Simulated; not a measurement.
Compare A (`[AlH2][CH]1N[SiH2]1`) with its isomer B (`N=[C]([AlH2])[SiH3]`).

Computed with an electronic-structure code on PBE0-D4/def2-TZVP structures; ΔE is electronic, products minus reactants. CCSD(T)/CBS adds triple-zeta CCSD(T) − MP2 to the extrapolated MP2 energy (def2 sets, frozen cores). DFT in def2-TZVPP. B3LYP here is the variant with VWN-RPA as its local correlation; programs differ in this. Each species was taken in one conformer, which may not be the lowest.

A:

Z-matrix (Å, degrees):
```
C
N 1 1.511
Si 1 1.862 2 60.4
Al 1 1.923 2 120.9 3 -102.5
H 1 1.095 2 115.8 3 98.1
H 2 1.012 1 113.5 3 -114.8
H 3 1.479 1 117.3 2 108.3
H 3 1.478 1 124.1 2 -97.8
H 4 1.590 1 117.8 2 -178.6
H 4 1.586 1 120.1 2 8.4
```

B:

Z-matrix (Å, degrees):
```
Si
C 1 1.891
H 1 1.490 2 108.5
H 1 1.484 2 112.0 3 -122.0
H 1 1.490 2 108.4 3 116.1
Al 2 1.989 1 125.5 3 -57.8
N 2 1.285 1 116.6 3 122.2
H 6 1.586 2 124.8 1 0.0
H 6 1.590 2 111.8 1 -180.0
H 7 1.028 2 111.9 1 180.0
```

(1) Which is lower in electronic energy at CCSD(T)/CBS, and by how much? (Estimate.)

(2) Give E(B) − E(A) in kJ/mol with BLYP-D4, CCSD/def2-TZVPP, MP2/def2-TZVPP, B3LYP, PBE0-D4, CCSD(T)/def2-SVP, HF/def2-TZVPP. (An estimate is asked.)

(3) Does the order hold for the free energy at 298.15 K (harmonic terms from PBE0-D4)? (Best estimate.)

Largest T1 diagnostic: 0.013.

Results:

(1) The calculation gave: A, by 15.9 kJ/mol.

(2) The calculation gave: BLYP-D4 -1.9, CCSD/def2-TZVPP 8.7, MP2/def2-TZVPP 25.8, B3LYP 4.2, PBE0-D4 27.2, CCSD(T)/def2-SVP -11.7, HF/def2-TZVPP -15.1. The order is the other way round with BLYP-D4, CCSD(T)/def2-SVP, HF/def2-TZVPP.

(3) The calculation gave: Yes: G(B) − G(A) = +4.2 kJ/mol, for one conformer each.

Leaving LDA and LC-ωPBE aside and taking each functional with its dispersion term where it has one, the values, not all of them listed here, spread over 32.9 kJ/mol, from BLYP-D4 to r2SCAN0-D4. LDA lies +24.5 kJ/mol from PBE without D4. In def2-TZVPP, CCSD(T) changes the Hartree–Fock value by +25.0 kJ/mol (the triples alone add +1.2 kJ/mol) and MP2 changes it by +40.8 kJ/mol.

Wall-clock times of runs on species here (10 atoms): BLYP-D4/def2-TZVPP single point (2 runs), 2.5 to 2.8 s each; CCSD(T)/def2-SVP single point (2 runs), 2.7 to 3.1 s each; PBE0-D4/def2-TZVPP single point (2 runs), 3.4 to 3.9 s each; r2SCAN0-D4/def2-TZVPP single point (2 runs), 6 to 7 s each; CCSD(T)/def2-TZVPP single point (2 runs), 73 to 89 s each; PBE0-D4/def2-TZVP vibrational analysis (2 runs), 2.3 to 2.9 min each. They ran on 2 threads of Arm Neoverse V2. The hosts were shared with other jobs. The program was a development build.
